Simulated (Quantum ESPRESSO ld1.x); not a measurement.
Np I, 93 electrons, occupied as [Rn] 5f4 6d1 7s2. All-electron calculation, Dirac Kohn-Sham, LDA (Slater exchange, Perdew-Zunger correlation), spin-unpolarised, spherical densities, point nucleus; open shells are shared between the two j in proportion to 2j + 1. Program: ld1.x of Quantum ESPRESSO 7.5.

Radial electron density D(r) = 4 pi r^2 rho(r):

```
   r/bohr * D(r) (the largest magnitude, 180, reaches the edge; | marks zero)
 0.001201 |        *
 0.001654 |             *
 0.002278 |                   *
 0.003137 |                          *
  0.00432 |                                  *
 0.005949 |                                        *
 0.008192 |                                           *
  0.01128 |                                          *
  0.01554 |                                      *
  0.02139 |                                       *
  0.02946 |                                               *
  0.04058 |                                                      *
  0.05588 |                                                 *
  0.07695 |                                            *
    0.106 |                                                    *
   0.1459 |                                              *
    0.201 |                                *
   0.2768 |                                      *
   0.3811 |                           *
   0.5249 |             *
   0.7228 |          *
   0.9954 |      *
    1.371 |   *
    1.888 | *
      2.6 |*
     3.58 *
     4.93 *
     6.79 *
     9.35 *
    12.88 *
```

D(r) has 4 maxima, at r = 0.00866, 0.0416, 0.116, 0.286 bohr, and minima at 0.0178, 0.0733, 0.206 bohr, inside which lie 2.08, 10.93, 30.25 electrons.

Timing: the run behind this took 1.3 s of wall time on one thread (processor not recorded).
